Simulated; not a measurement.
Pa XIII, configuration [Xe] 4f14 5d10 6s1. Calculated with a radial shooting solver on a logarithmic mesh with Libxc functionals: Dirac Kohn-Sham, relativistic LDA (MacDonald-Vosko exchange, VWN5 correlation), spin-unpolarised, spherical densities, finite nucleus; Fermi nuclear charge, rms radius 5.6995 fm.

Radial electron density D(r) = 4 pi r^2 rho(r):

| r (bohr) | D(r) (e/bohr) |
|---|---|
| 0.001967 | 49.48 |
| 0.002272 | 58.10 |
| 0.002624 | 67.64 |
| 0.003006 | 77.38 |
| 0.003472 | 88.25 |
| 0.004009 | 99.36 |
| 0.004593 | 109.7 |
| 0.005305 | 119.8 |
| 0.006127 | 128.5 |
| 0.007019 | 134.7 |
| 0.008106 | 138.6 |
| 0.009362 | 139.5 |
| 0.01073 | 137.6 |
| 0.01239 | 133.4 |
| 0.01431 | 128.1 |
| 0.01639 | 124.0 |
| 0.01893 | 122.7 |
| 0.02186 | 126.3 |
| 0.02504 | 134.8 |
| 0.02892 | 147.9 |
| 0.0334 | 162.1 |
| 0.03827 | 172.1 |
| 0.0442 | 175.1 |
| 0.05104 | 168.7 |
| 0.05895 | 156.2 |
| 0.06753 | 145.2 |
| 0.07799 | 141.8 |
| 0.09007 | 149.6 |
| 0.1032 | 162.2 |
| 0.1192 | 169.5 |
| 0.1376 | 160.9 |
| 0.1577 | 139.1 |
| 0.1821 | 114.5 |
| 0.2103 | 103.6 |
| 0.241 | 109.0 |
| 0.2783 | 119.6 |
| 0.3214 | 118.7 |
| 0.3682 | 101.5 |
| 0.4252 | 74.56 |
| 0.4911 | 52.23 |
| 0.5626 | 41.41 |
| 0.6498 | 37.43 |
| 0.7504 | 34.05 |
| 0.8597 | 27.95 |
| 0.9929 | 19.40 |
| 1.147 | 11.45 |
| 1.324 | 5.802 |
| 1.517 | 2.664 |
| 1.752 | 0.9942 |
| 2.024 | 0.3011 |
| 2.318 | 0.07593 |
| 2.677 | 0.01266 |
| 3.092 | 0.001395 |
| 3.543 | 0.0001108 |

D(r) has 4 maxima, at r = 0.00907, 0.0431, 0.119, 0.297 bohr, and minima at 0.0185, 0.0755, 0.214 bohr, inside which lie 2.07, 10.90, 30.26 electrons.

Run time: the calculation behind this needed 0.15 s (wall time) on one thread (processor not recorded).
